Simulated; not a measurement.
Molecular dynamics of AlBH5NO

input.yaml

```yaml
crystal:
  periodic: [false, false, false]
  atoms:
    - { symbol: B, position_ang: [-1.036299, 0.859901, -1.416065] }
    - { symbol: Al, position_ang: [-0.053988, 0.026082, 0.277217] }
    - { symbol: "N", position_ang: [1.387153, -1.048737, 0.156443] }
    - { symbol: O, position_ang: [-0.688522, 0.433019, 1.827746] }
    - { symbol: H, position_ang: [-1.657261, 0.202347, -2.20338] }
    - { symbol: H, position_ang: [-1.007415, 2.036844, -1.639237] }
    - { symbol: H, position_ang: [1.928025, -1.383817, 0.944242] }
    - { symbol: H, position_ang: [1.763705, -1.394423, -0.717928] }
    - { symbol: H, position_ang: [-0.635408, 0.268783, 2.770971] }
basis:
  gaussian: { orbitals: "6-31G" }
hamiltonian:
  xc: b3lyp
md:
  timestep: 0.25
  n_steps: 150
  ensemble: nvt_nose_hoover
  temperature: 100.0
  initial_velocities: maxwell_boltzmann
  seed: 890260
  nose_hoover: { tau: 20.0, chain_length: 3 }
  temperature_schedule:
    - { n_steps: 37, end_temperature: 100.0 }
    - { n_steps: 113, end_temperature: 10.0 }
scf:
  lower_state_search: "off"
```

Run as:

```bash
$ dft run input.yaml --threads 1 --pin off --max-ram 2048MiB --backend cpu --events-out ev --progress --plain --runs-dir out
```

It starts from a relaxed structure.

Output, in part (one step line in 3, the closing report, with atoms numbered from 0):

```
md step     0: t =     0.00 fs  T =   100.0 K (target 100.0 K)  F+E_penalty+E_count = -10891.52847445 eV  E_kin = 0.090482 eV  conserved = -10891.43799245 eV  (14 SCF iters)
md step     3: t =     0.75 fs  T =    96.4 K (target 100.0 K)  F+E_penalty+E_count = -10891.52520675 eV  E_kin = 0.087234 eV  conserved = -10891.43797365 eV  (14 SCF iters)
md step     6: t =     1.50 fs  T =    88.0 K (target 100.0 K)  F+E_penalty+E_count = -10891.51753342 eV  E_kin = 0.079606 eV  conserved = -10891.43793825 eV  (14 SCF iters)
md step     9: t =     2.25 fs  T =    79.9 K (target 100.0 K)  F+E_penalty+E_count = -10891.51013800 eV  E_kin = 0.072266 eV  conserved = -10891.43791742 eV  (13 SCF iters)
md step    12: t =     3.00 fs  T =    75.2 K (target 100.0 K)  F+E_penalty+E_count = -10891.50583588 eV  E_kin = 0.068026 eV  conserved = -10891.43792599 eV  (14 SCF iters)
md step    15: t =     3.75 fs  T =    72.7 K (target 100.0 K)  F+E_penalty+E_count = -10891.50354565 eV  E_kin = 0.065825 eV  conserved = -10891.43795174 eV  (14 SCF iters)
md step    18: t =     4.50 fs  T =    68.9 K (target 100.0 K)  F+E_penalty+E_count = -10891.49992160 eV  E_kin = 0.062348 eV  conserved = -10891.43796607 eV  (14 SCF iters)
md step    21: t =     5.25 fs  T =    61.7 K (target 100.0 K)  F+E_penalty+E_count = -10891.49315972 eV  E_kin = 0.055804 eV  conserved = -10891.43795000 eV  (14 SCF iters)
md step    24: t =     6.00 fs  T =    53.4 K (target 100.0 K)  F+E_penalty+E_count = -10891.48538537 eV  E_kin = 0.048297 eV  conserved = -10891.43791731 eV  (14 SCF iters)
md step    27: t =     6.75 fs  T =    48.7 K (target 100.0 K)  F+E_penalty+E_count = -10891.48087117 eV  E_kin = 0.044068 eV  conserved = -10891.43790184 eV  (14 SCF iters)
md step    30: t =     7.50 fs  T =    49.9 K (target 100.0 K)  F+E_penalty+E_count = -10891.48165181 eV  E_kin = 0.045159 eV  conserved = -10891.43791909 eV  (14 SCF iters)
md step    33: t =     8.25 fs  T =    54.6 K (target 100.0 K)  F+E_penalty+E_count = -10891.48551440 eV  E_kin = 0.049415 eV  conserved = -10891.43794742 eV  (14 SCF iters)
md step    36: t =     9.00 fs  T =    58.7 K (target 100.0 K)  F+E_penalty+E_count = -10891.48869857 eV  E_kin = 0.053123 eV  conserved = -10891.43795609 eV  (14 SCF iters)
md step    39: t =     9.75 fs  T =    60.8 K (target 98.8 K)  F+E_penalty+E_count = -10891.48991528 eV  E_kin = 0.054990 eV  conserved = -10891.43793966 eV  (14 SCF iters)
md step    42: t =    10.50 fs  T =    63.0 K (target 96.4 K)  F+E_penalty+E_count = -10891.49120336 eV  E_kin = 0.057024 eV  conserved = -10891.43791901 eV  (12 SCF iters)
md step    45: t =    11.25 fs  T =    68.4 K (target 94.0 K)  F+E_penalty+E_count = -10891.49520900 eV  E_kin = 0.061870 eV  conserved = -10891.43791815 eV  (13 SCF iters)
md step    48: t =    12.00 fs  T =    76.9 K (target 91.6 K)  F+E_penalty+E_count = -10891.50198268 eV  E_kin = 0.069619 eV  conserved = -10891.43794170 eV  (14 SCF iters)
md step    51: t =    12.75 fs  T =    85.2 K (target 89.2 K)  F+E_penalty+E_count = -10891.50833747 eV  E_kin = 0.077118 eV  conserved = -10891.43797055 eV  (14 SCF iters)
md step    54: t =    13.50 fs  T =    88.9 K (target 86.9 K)  F+E_penalty+E_count = -10891.51034652 eV  E_kin = 0.080417 eV  conserved = -10891.43797921 eV  (14 SCF iters)
md step    57: t =    14.25 fs  T =    86.4 K (target 84.5 K)  F+E_penalty+E_count = -10891.50678473 eV  E_kin = 0.078204 eV  conserved = -10891.43795875 eV  (14 SCF iters)
md step    60: t =    15.00 fs  T =    80.6 K (target 82.1 K)  F+E_penalty+E_count = -10891.50023659 eV  E_kin = 0.072967 eV  conserved = -10891.43792890 eV  (14 SCF iters)
md step    63: t =    15.75 fs  T =    75.7 K (target 79.7 K)  F+E_penalty+E_count = -10891.49456891 eV  E_kin = 0.068535 eV  conserved = -10891.43791783 eV  (13 SCF iters)
md step    66: t =    16.50 fs  T =    73.4 K (target 77.3 K)  F+E_penalty+E_count = -10891.49123805 eV  E_kin = 0.066390 eV  conserved = -10891.43793279 eV  (14 SCF iters)
md step    69: t =    17.25 fs  T =    71.4 K (target 74.9 K)  F+E_penalty+E_count = -10891.48828279 eV  E_kin = 0.064618 eV  conserved = -10891.43795337 eV  (14 SCF iters)
md step    72: t =    18.00 fs  T =    66.8 K (target 72.5 K)  F+E_penalty+E_count = -10891.48292344 eV  E_kin = 0.060442 eV  conserved = -10891.43795494 eV  (14 SCF iters)
md step    75: t =    18.75 fs  T =    59.1 K (target 70.1 K)  F+E_penalty+E_count = -10891.47480684 eV  E_kin = 0.053461 eV  conserved = -10891.43793413 eV  (14 SCF iters)
md step    78: t =    19.50 fs  T =    51.1 K (target 67.7 K)  F+E_penalty+E_count = -10891.46655109 eV  E_kin = 0.046244 eV  conserved = -10891.43790970 eV  (12 SCF iters)
md step    81: t =    20.25 fs  T =    46.4 K (target 65.4 K)  F+E_penalty+E_count = -10891.46135333 eV  E_kin = 0.041996 eV  conserved = -10891.43790205 eV  (13 SCF iters)
md step    84: t =    21.00 fs  T =    46.3 K (target 63.0 K)  F+E_penalty+E_count = -10891.46027739 eV  E_kin = 0.041857 eV  conserved = -10891.43791403 eV  (14 SCF iters)
md step    87: t =    21.75 fs  T =    49.1 K (target 60.6 K)  F+E_penalty+E_count = -10891.46179387 eV  E_kin = 0.044390 eV  conserved = -10891.43793029 eV  (14 SCF iters)
md step    90: t =    22.50 fs  T =    52.5 K (target 58.2 K)  F+E_penalty+E_count = -10891.46373256 eV  E_kin = 0.047473 eV  conserved = -10891.43793450 eV  (14 SCF iters)
md step    93: t =    23.25 fs  T =    55.7 K (target 55.8 K)  F+E_penalty+E_count = -10891.46542692 eV  E_kin = 0.050435 eV  conserved = -10891.43792602 eV  (14 SCF iters)
md step    96: t =    24.00 fs  T =    60.0 K (target 53.4 K)  F+E_penalty+E_count = -10891.46787559 eV  E_kin = 0.054258 eV  conserved = -10891.43791744 eV  (14 SCF iters)
md step    99: t =    24.75 fs  T =    66.3 K (target 51.0 K)  F+E_penalty+E_count = -10891.47211942 eV  E_kin = 0.059991 eV  conserved = -10891.43792009 eV  (14 SCF iters)
md step   102: t =    25.50 fs  T =    74.2 K (target 48.6 K)  F+E_penalty+E_count = -10891.47768942 eV  E_kin = 0.067175 eV  conserved = -10891.43793480 eV  (14 SCF iters)
md step   105: t =    26.25 fs  T =    81.4 K (target 46.2 K)  F+E_penalty+E_count = -10891.48246102 eV  E_kin = 0.073655 eV  conserved = -10891.43795082 eV  (14 SCF iters)
md step   108: t =    27.00 fs  T =    85.1 K (target 43.8 K)  F+E_penalty+E_count = -10891.48410163 eV  E_kin = 0.076997 eV  conserved = -10891.43795394 eV  (14 SCF iters)
md step   111: t =    27.75 fs  T =    84.5 K (target 41.5 K)  F+E_penalty+E_count = -10891.48197313 eV  E_kin = 0.076427 eV  conserved = -10891.43794167 eV  (13 SCF iters)
md step   114: t =    28.50 fs  T =    81.0 K (target 39.1 K)  F+E_penalty+E_count = -10891.47748601 eV  E_kin = 0.073254 eV  conserved = -10891.43792739 eV  (13 SCF iters)
md step   117: t =    29.25 fs  T =    76.5 K (target 36.7 K)  F+E_penalty+E_count = -10891.47240770 eV  E_kin = 0.069206 eV  conserved = -10891.43792466 eV  (13 SCF iters)
md step   120: t =    30.00 fs  T =    71.5 K (target 34.3 K)  F+E_penalty+E_count = -10891.46712007 eV  E_kin = 0.064680 eV  conserved = -10891.43793133 eV  (13 SCF iters)
md step   123: t =    30.75 fs  T =    65.1 K (target 31.9 K)  F+E_penalty+E_count = -10891.46081305 eV  E_kin = 0.058894 eV  conserved = -10891.43793509 eV  (14 SCF iters)
md step   126: t =    31.50 fs  T =    56.8 K (target 29.5 K)  F+E_penalty+E_count = -10891.45300527 eV  E_kin = 0.051400 eV  conserved = -10891.43793086 eV  (14 SCF iters)
md step   129: t =    32.25 fs  T =    47.3 K (target 27.1 K)  F+E_penalty+E_count = -10891.44425497 eV  E_kin = 0.042800 eV  conserved = -10891.43792314 eV  (14 SCF iters)
md step   132: t =    33.00 fs  T =    37.9 K (target 24.7 K)  F+E_penalty+E_count = -10891.43570359 eV  E_kin = 0.034292 eV  conserved = -10891.43791302 eV  (14 SCF iters)
md step   135: t =    33.75 fs  T =    30.3 K (target 22.3 K)  F+E_penalty+E_count = -10891.42885640 eV  E_kin = 0.027437 eV  conserved = -10891.43790013 eV  (14 SCF iters)
md step   138: t =    34.50 fs  T =    26.5 K (target 20.0 K)  F+E_penalty+E_count = -10891.42546741 eV  E_kin = 0.024008 eV  conserved = -10891.43789297 eV  (14 SCF iters)
md step   141: t =    35.25 fs  T =    27.5 K (target 17.6 K)  F+E_penalty+E_count = -10891.42644849 eV  E_kin = 0.024910 eV  conserved = -10891.43789937 eV  (14 SCF iters)
md step   144: t =    36.00 fs  T =    32.3 K (target 15.2 K)  F+E_penalty+E_count = -10891.43095198 eV  E_kin = 0.029267 eV  conserved = -10891.43791283 eV  (13 SCF iters)
md step   147: t =    36.75 fs  T =    38.9 K (target 12.8 K)  F+E_penalty+E_count = -10891.43716577 eV  E_kin = 0.035194 eV  conserved = -10891.43792237 eV  (14 SCF iters)
md step   150: t =    37.50 fs  T =    45.5 K (target 10.4 K)  F+E_penalty+E_count = -10891.44372349 eV  E_kin = 0.041169 eV  conserved = -10891.43792588 eV  (14 SCF iters)
Total energy: -10891.44398395 eV, -400.2531839244 hartree
Atom 0 at    -0.943249     0.817101    -1.410574 Å, force    -0.341309     0.337040    -0.477989 eV/Å
Atom 1 at    -0.079889    -0.018432     0.332466 Å, force    -0.231725     0.356802    -0.263667 eV/Å
Atom 2 at     1.384149    -1.011664     0.054020 Å, force     0.419991    -0.168206     0.725367 eV/Å
Atom 3 at    -0.719513     0.486303     1.849659 Å, force     0.155237    -0.170691     0.423665 eV/Å
Atom 4 at    -1.406081     0.269056    -2.376866 Å, force     0.088702    -0.350361     0.199886 eV/Å
Atom 5 at    -1.001367     2.004845    -1.602450 Å, force     0.156055     0.024666     0.309767 eV/Å
Atom 6 at     2.104854    -1.287988     0.722371 Å, force    -0.324435     0.090275    -0.213747 eV/Å
Atom 7 at     1.586846    -1.375495    -0.861862 Å, force     0.097533    -0.130022    -0.319091 eV/Å
Atom 8 at    -0.663564     0.408952     2.811187 Å, force    -0.020047     0.010497    -0.384191 eV/Å
Dipole moment:     0.309360    -0.279100     0.159783 e Å
```

The run went to its last step. The conserved energy stayed within 0.011 meV per atom of its start (net change 0.0073 meV per atom), so the integration is sound. The schedule's set-point averaged 40 K over the second half and the system 56 K, so it lags behind the ramp. A run of 0.037 ps of so small a system gives no equilibrium averages. Limits of this set-up: no polarisation functions.

The same pairs are bonded in the first frame and the last. Pairs count as bonded within 1.25 times the sum of covalent radii (0.12 Å more for H–H).

Last frame:

```xyz
9
Properties=species:S:1:pos:R:3
B -0.943 0.817 -1.411
Al -0.080 -0.018 0.333
N 1.384 -1.012 0.054
O -0.720 0.486 1.850
H -1.406 0.269 -2.377
H -1.001 2.005 -1.602
H 2.105 -1.288 0.722
H 1.587 -1.375 -0.862
H -0.664 0.409 2.811
```

The run took 3.9 min on 1 thread of Arm Neoverse V1 (shared host), peak memory 0.09 GiB.
